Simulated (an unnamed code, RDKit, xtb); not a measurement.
Species: sum formula Si₂H₅F (charge 0, singlet). SMILES: [SiH2](F)[SiH3]

Atoms: F1, Si2, Si3, H4, H5, H6, H7, H8. Bonds: F1-Si2, Si2-Si3, Si2-H4, Si2-H5, Si3-H6, Si3-H7, Si3-H8.

Optimised bond lengths (Å) and angles (degrees) at several levels: GFN-FF with xtb; MMFF94 with RDKit; PBE/def2-TZVP with the unnamed code; r2SCAN/def2-TZVP with the unnamed code; B3LYP-D3(BJ)/def2-TZVP with the unnamed code.

```
coordinate  GFN-FF  MMFF94  PBE/def2-TZVP  r2SCAN/def2-TZVP  B3LYP-D3(BJ)/def2-TZVP
----------  ------  ------  -------------  ----------------  ----------------------
F1-Si2       1.603   1.605          1.627             1.608                   1.614
Si2-Si3      2.348   2.306          2.352             2.342                   2.347
Si2-H4       1.455   1.489          1.496             1.486                   1.482
Si3-H6       1.455   1.490          1.498             1.488                   1.484
F1-Si2-Si3   115.4   111.0          109.9             109.7                   109.6
F1-Si2-H4    100.5   108.3          107.6             107.8                   107.6
```
